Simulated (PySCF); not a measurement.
Predicted microwave data (PBE0-D3(BJ)/def2-SVP geometry optimisation, gas phase in PySCF) for one isomer of C2H8O2Si:

| Quantity | Value |
| --- | --- |
| Rotational constants | A = 5110, B = 2910, C = 2431 MHz |
| Dipole components | \|μa\| = 1.11 D, \|μb\| = 1.09 D, \|μc\| = 0.74 D |
| Inertial defect | -64.68 u·Å² |
| κ | -0.64 |

Problem. Which candidate fits, each taken in the one conformer that was computed?
A. `[CH3:1][O:2][CH2:3][O:4][SiH3:5]` with C1–O2–C3–O4 -71°, O2–C3–O4–Si5 -52°
B. `[H][Si]([H])(OC)OC` (Si(OMe)2H2)
C. `C[Si](C)(O)O` (Si(OH)2Me2)
D. `[CH3:1][O:2][Si@@H:3]([CH3:4])[OH:5]` with C1–O2–Si3–C4 76°, O2–Si3–O5–H 52°
E. `[CH3:1][O:2][SiH2:3][O:4][CH3:5]` with C1–O2–Si3–O4 66°, O2–Si3–O4–C5 69°
F. `[CH3:1][CH2:2][SiH:3]([OH:4])[OH:5]` with C1–C2–Si3–O4 58°, C2–Si3–O4–H 103°, C2–Si3–O5–H 164°

Solution. F. It is CC[SiH](O)O, an asymmetric top. The candidates at the same level (rigid rotor, commonest isotopes):

```tsv
SMILES	A (MHz)	B (MHz)	C (MHz)	μa (D)	μb (D)	μc (D)	Δ (u·Å²)	point group	rotor
CO[Si@@H](C)O	5801	2870	2129	1.11	0.20	0.73	-25.90	C1	asymmetric top
CO[SiH2]OC	7012	2468	2096	0.05	0.97	0.01	-35.69	near C2	asymmetric top
CC[SiH](O)O	5110	2910	2431	1.11	1.09	0.74	-64.68	–	asymmetric top
[H][Si]([H])(OC)OC	17743	1779	1684	0.01	1.48	0.08	-12.52	near C2v	near-prolate asymmetric top
COCO[SiH3]	7820	2394	2139	0.74	0.13	0.33	-39.43	C1	near-prolate asymmetric top
C[Si](C)(O)O	3680	3366	3310	0.01	0.26	0.06	-134.79	–	–
```

`COCO[SiH3]` has A 53 % too high; `[H][Si]([H])(OC)OC` has A 247 % too high; `CO[SiH2]OC` has A 37 % too high; `CO[Si@@H](C)O` has A 14 % too high; `C[Si](C)(O)O` has C 36 % too high. No structure here is proved a minimum.

Run times: 6 timed runs behind this (PBE0-D3(BJ)/def2-SVP geometry optimisation; inputs of 13 atoms) took 30 s to 2.7 min of wall time each (median 74 s), on one thread of various AMD EPYC, Arm Neoverse and Intel Xeon processors. The hosts were shared, so the times are rough.
